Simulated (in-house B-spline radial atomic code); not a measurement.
Whole-atom quantities along the 7-electron series, configuration 1s2 2s2 2p1/2(2) 2p3/2(1). Breit and QED terms are first order and not part of the total energy; the density at the nucleus is averaged over the nuclear charge. Computed with an all-electron radial atomic-structure program (B-spline basis): Dirac-Hartree-Fock, jj configuration that fills j = l - 1/2 first, finite nuclei.

| ion | Z | E/Z² (Eh) | Σ<r²> (bohr²) | n(0)/Z³ (bohr⁻³) | Lamb diamagnetic shielding (ppm) | repulsion over attraction | Breit energy (eV) | self-energy (eV) | vacuum polarisation (eV) |
| --- | --- | --- | --- | --- | --- | --- | --- | --- | --- |
| Pu87+ | 94 | -1.8261 | 0.015412 | 7.3081 | 7304.54 | 0.013032 | 646.05 | 930.69 | -236.32 |
| Am88+ | 95 | -1.8338 | 0.014945 | 7.6754 | 7451.25 | 0.012861 | 671.21 | 974.41 | -251.51 |
| Cm89+ | 96 | -1.8419 | 0.014491 | 8.152 | 7602.84 | 0.01269 | 697.3 | 1020.08 | -267.98 |
| Bk90+ | 97 | -1.8501 | 0.014053 | 8.5834 | 7757.82 | 0.012524 | 724.21 | 1067.79 | -285.29 |
| Cf91+ | 98 | -1.8584 | 0.013628 | 9.0147 | 7916.87 | 0.01236 | 752.02 | 1117.6 | -303.65 |
| Es92+ | 99 | -1.867 | 0.013216 | 9.4957 | 8080.74 | 0.012198 | 780.8 | 1169.61 | -323.31 |
| Fm93+ | 100 | -1.8758 | 0.012816 | 9.9761 | 8249.06 | 0.012038 | 810.54 | 1223.99 | -344.16 |
| Md94+ | 101 | -1.8848 | 0.012429 | 10.521 | 8422.85 | 0.011881 | 841.35 | 1280.88 | -366.55 |
| No95+ | 102 | -1.8941 | 0.012053 | 11.103 | 8602.03 | 0.011725 | 873.23 | 1340.45 | -390.48 |
| Lr96+ | 103 | -1.9036 | 0.011688 | 11.664 | 8786.13 | 0.011572 | 906.17 | 1402.91 | -415.78 |
| Rf97+ | 104 | -1.9134 | 0.011334 | 12.324 | 8976.94 | 0.01142 | 940.34 | 1468.49 | -443.09 |
| Db98+ | 105 | -1.9234 | 0.01099 | 13.03 | 9174.11 | 0.01127 | 975.73 | 1537.48 | -472.31 |
| Sg99+ | 106 | -1.9338 | 0.010656 | 13.785 | 9378.02 | 0.011121 | 1012.41 | 1610.17 | -503.6 |
| Bh100+ | 107 | -1.9444 | 0.010331 | 14.594 | 9589.04 | 0.010974 | 1050.42 | 1686.88 | -537.11 |

Question: With what power of Z does the column «Breit energy (eV)» change over this range?

Answer: A fit of the logarithm of its size against log Z from Z = 94 to 107 has slope 3.75.

Time and hardware: 14 timed runs behind this took 0.12 to 0.19 s of wall time each (median 0.18 s), on one thread (processor not recorded).
